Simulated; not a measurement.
Two isomers of CH6O2SiSn: A = `O=C[SiH2][SnH2][OH]`, B = `O=C[SiH](O)[SnH3]`.

Computed with an electronic-structure code on PBE0-D4/def2-TZVP structures; ΔE is electronic, products minus reactants. CCSD(T)/CBS is the MP2 limit (def2-TZVPP, def2-QZVPP) plus CCSD(T) − MP2 in def2-TZVPP, frozen cores. Functionals use def2-TZVPP. B3LYP here is the variant with VWN-RPA as its local correlation; programs differ in this. Elements past krypton have def2 core potentials. For Sn outer-core shells are correlated without core-valence functions, which leaves a few kJ/mol of doubt a bond. Each species was taken in one conformer, which may not be the lowest.

Task: Which is lower in electronic energy at CCSD(T)/CBS, and by how much? (Best estimate.)

Result: Computed: B, by 12.6 kcal/mol.

Task: Give E(B) − E(A) in kcal/mol with B2PLYP, CCSD(T)/def2-TZVPP, B3LYP-D4, PBE0-D4, B3LYP, r2SCAN-D4, MP2/def2-TZVPP. (An estimate is asked.)

Result: the program gave: B2PLYP -13.7, CCSD(T)/def2-TZVPP -13.6, B3LYP-D4 -13.7, PBE0-D4 -14.0, B3LYP -14.1, r2SCAN-D4 -14.3, MP2/def2-TZVPP -14.0. None reverses the order clearly.

Largest T1 diagnostic: 0.015.

From PBE to PBE0 (25 % exact exchange), in def2-TZVPP and without D4, E(B) − E(A) moves by −1.2 kcal/mol. In def2-TZVPP, CCSD(T) changes the Hartree–Fock value by +2.2 kcal/mol (the triples alone add +0.7 kcal/mol) and MP2 changes it by +1.8 kcal/mol.

Wall times of runs on species here (11 atoms): PBE0-D4/def2-TZVPP single point (2 runs), 3.1 to 4 s each; B3LYP-D4/def2-TZVPP single point (2 runs), 4.8 to 6.5 s each; PBE0-D4/def2-TZVP relaxation (2 runs), 84 s to 1.8 min each; CCSD(T)/def2-TZVPP single point (2 runs), 4.6 to 6.2 min each. They ran on 4 threads of Arm Neoverse V1 or Arm Neoverse V2. The hosts were shared with other jobs. The program was a development build.
